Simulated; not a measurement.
Results of a calculation; reference values are marked as such.
Species: Bk94+. Configuration: [He] 2s1. Code: a radial shooting solver on a logarithmic mesh with Libxc functionals. Model: scalar-relativistic Kohn-Sham, LDA (Slater exchange, VWN5 correlation), spin-polarised, spherical densities, finite nucleus; open shells are filled with parallel spins first (spin-orbit coupling, left out, can overturn this in heavy ions); Fermi nuclear charge, rms radius 5.82 fm (estimated from 0.836 A^(1/3) + 0.57 fm).

Normalised radial functions P(r) = r R(r), r in bohr:

r          1s down  2s down
0.0006843   2.7450   1.1242
0.0008225   3.0903   1.2613
0.0009887   3.4686   1.4096
0.001188    3.8794   1.5682
0.001429    4.3212   1.7350
0.001717    4.7900   1.9070
0.002081    5.3008   2.0865
0.002501    5.8003   2.2510
0.003006    6.2947   2.3980
0.003613    6.7640   2.5142
0.004343    7.1826   2.5823
0.005221    7.5192   2.5813
0.006275    7.7383   2.4864
0.007604    7.8007   2.2582
0.00914     7.6643   1.8883
0.01099     7.3090   1.3487
0.01321     6.7245   0.6302
0.01587     5.9258  -0.2561
0.01908     4.9583  -1.2690
0.02293     3.8984  -2.3300
0.02779     2.8000  -3.3624
0.0334      1.8591  -4.1325
0.04015     1.1071  -4.5462
0.04826     0.5784  -4.5099
0.05801     0.2582  -4.0203
0.06973     0.0954  -3.1871
0.08382     0.0281  -2.2107
0.1016      0.0059  -1.2788
0.1221      0.0009  -0.6274
0.1467      0.0001  -0.2475
0.1764      0.0000  -0.0753

1s down: eigenvalue -146058 eV, 0 radial nodes, <r> = 0.0126 bohr, 90 % of the charge inside 0.0234 bohr. 2s down (empty): eigenvalue -37201 eV, 1 radial node at r = 0.0151 bohr, <r> = 0.0510 bohr, 90 % of the charge inside 0.0796 bohr.

Cost: the calculation behind this took 0.04 s on one thread (processor not recorded).
